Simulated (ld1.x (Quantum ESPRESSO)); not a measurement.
**Bk RRKJ: all-electron and pseudo phase curves**

```json
{
  "Element": "Bk (Z = 97)",
  "Generator": "ld1.x (Quantum ESPRESSO) 7.5",
  "Type": "norm-conserving RRKJ (Kleinman–Bylander form)",
  "Functional": "PW91",
  "Relativity": "fully relativistic",
  "Frozen core": "[Xe] 4f14 5d10 6s2",
  "Valence charge": "17",
  "Reference configuration": "5f8.5 6p6 6d0.5 7s2 7p0",
  "Partial waves": "6p (bound): rc 2.40 bohr; 6d (bound): rc 2.60 bohr; 5f (bound): rc 0.95 bohr; 7s (bound): rc 3.05 bohr",
  "Local potential": "the s channel",
  "Core correction": "Bessel-smoothed model core inside 0.80 bohr",
  "rho0": "0.02"
}
```

Open shells are filled in proportion to 2j + 1 (rel_dist='average').

The phase is arctan(r·u′/u) with u = r·R(r), unwrapped; energies in Ry, scanned from -4 to 5 Ry. A pole is an energy at which the radial function vanishes at the test radius. The pseudo phase is shifted by a multiple of π to meet the all-electron one at the reference energy, and phase errors are pseudo minus all-electron; the curves can meet again beyond the range given. Levels narrower than the energy grid can be missing from the lists of poles.

| channel | radius (bohr) | reference energy (Ry) | poles, all-electron | poles, pseudo | unbroken range about the reference energy with phases within 0.05 rad | phase error 1 Ry above the reference energy (rad) |
| --- | --- | --- | --- | --- | --- | --- |
| s | 3.30 | -0.32 | 1.31 | 1.16, 4.54 | below 1.8 | -0.014 |
| p1/2 | 3.30 | -2.56 | -2.52, 2.22 | -2.52, 3.50 | below -0.7 | +0.013 |
| p3/2 | 3.30 | -1.64 | -1.54, 3.05 | -1.53, 4.18 | below -0.2 | +0.022 |
| d3/2 | 3.30 | -0.13 | 0.47 | 0.49 | below 1.4 | +0.019 |
| d5/2 | 3.30 | -0.10 | 0.60 | 0.63 | below 1.6 | +0.016 |
| f5/2 | 3.30 | -0.46 | -0.43, 3.07 | -0.43, 4.70 | below 0.3 | +0.081 |
| f7/2 | 3.30 | -0.35 | -0.32, 3.12 | -0.32, 4.75 | below 0.3 | +0.097 |

Phases in the p3/2 channel:

```json
{"E (Ry)": "-4.00", "all-electron": "1.405", "pseudo": "1.406"}
{"E (Ry)": "-3.76", "all-electron": "1.398", "pseudo": "1.399"}
{"E (Ry)": "-3.52", "all-electron": "1.390", "pseudo": "1.392"}
{"E (Ry)": "-3.28", "all-electron": "1.381", "pseudo": "1.383"}
{"E (Ry)": "-3.04", "all-electron": "1.370", "pseudo": "1.372"}
{"E (Ry)": "-2.80", "all-electron": "1.355", "pseudo": "1.358"}
{"E (Ry)": "-2.56", "all-electron": "1.336", "pseudo": "1.339"}
{"E (Ry)": "-2.32", "all-electron": "1.305", "pseudo": "1.310"}
{"E (Ry)": "-2.08", "all-electron": "1.244", "pseudo": "1.251"}
{"E (Ry)": "-1.84", "all-electron": "0.976", "pseudo": "0.991"}
{"E (Ry)": "-1.60", "all-electron": "-1.460", "pseudo": "-1.459"}
{"E (Ry)": "-1.36", "all-electron": "-1.691", "pseudo": "-1.685"}
{"E (Ry)": "-1.12", "all-electron": "-1.759", "pseudo": "-1.749"}
{"E (Ry)": "-0.88", "all-electron": "-1.805", "pseudo": "-1.790"}
{"E (Ry)": "-0.64", "all-electron": "-1.850", "pseudo": "-1.828"}
{"E (Ry)": "-0.40", "all-electron": "-1.903", "pseudo": "-1.869"}
{"E (Ry)": "-0.16", "all-electron": "-1.975", "pseudo": "-1.920"}
{"E (Ry)": "0.08", "all-electron": "-2.084", "pseudo": "-1.988"}
{"E (Ry)": "0.32", "all-electron": "-2.274", "pseudo": "-2.087"}
{"E (Ry)": "0.56", "all-electron": "-2.653", "pseudo": "-2.248"}
{"E (Ry)": "0.80", "all-electron": "-3.333", "pseudo": "-2.535"}
{"E (Ry)": "1.04", "all-electron": "-3.941", "pseudo": "-3.044"}
{"E (Ry)": "1.28", "all-electron": "-4.253", "pseudo": "-3.650"}
{"E (Ry)": "1.52", "all-electron": "-4.414", "pseudo": "-4.053"}
{"E (Ry)": "1.76", "all-electron": "-4.509", "pseudo": "-4.273"}
{"E (Ry)": "2.00", "all-electron": "-4.571", "pseudo": "-4.400"}
{"E (Ry)": "2.24", "all-electron": "-4.617", "pseudo": "-4.482"}
{"E (Ry)": "2.48", "all-electron": "-4.651", "pseudo": "-4.538"}
{"E (Ry)": "2.72", "all-electron": "-4.680", "pseudo": "-4.580"}
{"E (Ry)": "2.96", "all-electron": "-4.704", "pseudo": "-4.612"}
{"E (Ry)": "3.20", "all-electron": "-4.726", "pseudo": "-4.638"}
{"E (Ry)": "3.44", "all-electron": "-4.746", "pseudo": "-4.660"}
{"E (Ry)": "3.68", "all-electron": "-4.765", "pseudo": "-4.679"}
{"E (Ry)": "3.92", "all-electron": "-4.785", "pseudo": "-4.696"}
{"E (Ry)": "4.16", "all-electron": "-4.807", "pseudo": "-4.711"}
{"E (Ry)": "4.40", "all-electron": "-4.831", "pseudo": "-4.725"}
{"E (Ry)": "4.64", "all-electron": "-4.859", "pseudo": "-4.739"}
{"E (Ry)": "4.88", "all-electron": "-4.894", "pseudo": "-4.753"}
```

The run behind this took 4.5 s on one thread (processor not recorded).
